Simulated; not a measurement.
The same ligand exchange along the group B, Al, Ga, In.

Program: an electronic-structure code. Geometries: PBE0-D4/def2-TZVP. ΔE: electronic, gas phase. CBS: MP2 limit from def2 TZ/QZ plus the TZ coupled-cluster correction, frozen cores. This one scheme is used for every species. Functionals use def2-TZVPP. def2 core potentials past Kr. For Ga, In outer-core shells are correlated without core-valence functions, which leaves a few kJ/mol of doubt a bond. Scalar relativity is left out up to krypton. Each species was taken in one conformer, which may not be the lowest.

| reaction | r2SCAN-D4 (eV) | CCSD(T)/CBS(def2) (eV) |
| --- | --- | --- |
| `BC[SiH3]` + `O[Si]1(O)CO1` → `O[Si]1(O[SiH3])CO1` + `BC` | -0.88 | -0.92 |
| `[AlH2][CH2][SiH3]` + `O[Si]1(O)CO1` → `O[Si]1(O[SiH3])CO1` + `[CH3][AlH2]` | -0.92 | -0.95 |
| `[SiH3][CH2][GaH2]` + `O[Si]1(O)CO1` → `O[Si]1(O[SiH3])CO1` + `[CH3][GaH2]` | -0.94 | -0.95 |
| `[SiH3][CH2][InH2]` + `O[Si]1(O)CO1` → `O[Si]1(O[SiH3])CO1` + `[CH3][InH2]` | -0.93 | -0.93 |

Largest T1 diagnostic: 0.013, for `[SiH3][CH2][InH2]`.

Wall-clock times of runs on species here: PBE0-D4/def2-TZVP vibrational analysis (9 runs), 36 s to 3.3 min each. They ran on 2 threads of Arm Neoverse V1 or Intel Xeon 6975P-C (where recorded). Some shared hosts; development build.
